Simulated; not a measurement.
Reactions of C2H7FGeSi (`C=C[SiH](F)[GeH3]`).

Isolated molecules relaxed with PBE0-D4/def2-TZVP; ΔE leaves out vibrations. CBS: MP2 limit from def2 TZ/QZ plus the TZ coupled-cluster correction, frozen cores. This one scheme is used for every species. Functionals use def2-TZVPP. For Br, Ge outer-core shells are correlated without core-valence functions, which leaves a few kJ/mol of doubt a bond. Scalar relativity is left out up to krypton. One conformer a species, not always the lowest.

```csv
reaction,ωB97M-V (kcal/mol),ωB97X-V (kcal/mol),HF/CBS(def2) (kcal/mol),CCSD(T)/CBS(def2) (kcal/mol)
`C=C[SiH](F)[GeH3]` + `[F][Al]1[BH][CH2]1` → `C=C[SiH2][GeH3]` + `F[CH]1[BH][Al]1[F]`,51.5,50.9,55.6,53.8
`C=C[SiH](F)[GeH3]` + HBr → `C=CBr` + `F[SiH2][GeH3]`,14.4,13.7,13.7,14.4
`C=C[SiH](F)[GeH3]` + H–F → `C=C[SiH](F)F` + GeH₄,-36.3,-35.9,-43.5,-34.4
`C=C[SiH](F)[GeH3]` + `CC(C)F` → `C=C[SiH](F)F` + `C[CH](C)[GeH3]`,-42.8,-41.2,-43.9,-45.2
```

Largest T1 diagnostic: 0.015, for `F[CH]1[BH][Al]1[F]`.

Wall times of runs on species here: PBE0-D4/def2-TZVP vibrational analysis (11 runs), 1.2 s to 12 min each. They ran on 2 to 4 threads of various AMD EPYC and Arm Neoverse processors (where recorded), plus one NVIDIA H100 GPU for one of the runs. Some shared hosts and GPUs; development build.
